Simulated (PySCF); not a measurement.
C2H5 (SMILES [CH2]C), doublet, geometry from GFN2-xTB.

The PySCF input:
```python
from pyscf import gto, scf
import numpy

mol = gto.Mole()
mol.atom = '''
    C    -0.026147   -0.685649   -0.014718
    C     0.009148    0.784300    0.016539
    H     0.988175   -1.110004   -0.015687
    H    -0.530880   -1.086909    0.864356
    H    -0.521552   -1.050091   -0.914004
    H     0.109216    1.306098    0.947834
    H     0.057037    1.348999   -0.893424
'''
mol.basis = 'd-aug-cc-pvdz'
mol.charge = 0
mol.spin = 1
mol.verbose = 4
mol.build()
print('smallest overlap eigenvalue', numpy.linalg.eigvalsh(mol.intor('int1e_ovlp'))[0])

mf = scf.UHF(mol)
mf = mf.density_fit(auxbasis='def2-universal-jkfit')
mf.kernel()
mf.analyze()
```

Question: What <S^2> does DF-HF/d-aug-cc-pVDZ in PySCF give?

Answer: 0.763

Question: What total energy does DF-HF/d-aug-cc-pVDZ give?

Answer: -78.6066 Eh

Question: Give the number of basis functions at the level DF-HF/d-aug-cc-pVDZ.

Answer: 129

Question: Give the dipole moment at the level DF-HF/d-aug-cc-pVDZ.

Answer: 0.20 D

Question: Predict the nuclear repulsion energy from DF-HF/d-aug-cc-pVDZ.

Answer: 37.2772 Eh

Question: What HOMO energy does DF-HF/d-aug-cc-pVDZ give?

Answer: -9.40 eV

These values belong to the state on which the SCF converged, which isn't shown to be the lowest.
